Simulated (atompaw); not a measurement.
u(r) = r·R(r): atom against pseudo-atom (Np)

Columns: radius, all-electron u(r) and pseudo u(r) of the 6p shell (level -22.02 eV) of neptunium in the configuration [Xe] 4f14 5d10 5f5 6s2 6p6 6d0 7s2 7p0; LDA (PW92), scalar-relativistic, PAW (atompaw) scheme, atompaw 4.2.0.5.

```csv
r (bohr),all-electron,pseudo
0.115,-0.2164,0.0096
0.231,0.2753,0.0382
0.346,0.1389,0.0839
0.462,-0.2731,0.1450
0.577,-0.4597,0.2172
0.692,-0.3808,0.2974
0.808,-0.1464,0.3822
0.923,0.1303,0.4660
1.038,0.3850,0.5455
1.154,0.5896,0.6177
1.269,0.7336,0.6781
1.385,0.8238,0.7254
1.500,0.8678,0.7573
1.615,0.8767,0.7736
1.731,0.8595,0.7744
1.846,0.8243,0.7607
1.962,0.7770,0.7341
2.077,0.7232,0.6973
2.192,0.6663,0.6526
2.308,0.6081,0.6024
2.423,0.5517,0.5501
2.538,0.4978,0.4977
2.654,0.4465,0.4468
2.769,0.3994,0.3995
2.885,0.3557,0.3557
3.000,0.3161,0.3161
```

How many radial nodes do the two functions have?

The all-electron 6p function has n − l − 1 = 4 (the table is too coarse to show those close to the nucleus); the pseudo-wave has 0, since the states of the same l below it are removed with the core.

Is the pseudo-wave norm-conserving?

No, it belongs to a PAW set: the norm inside the radius is not constrained, and the difference is carried by the augmentation charge.

The atompaw run behind this needed 26 s of wall time on one thread (processor not recorded).
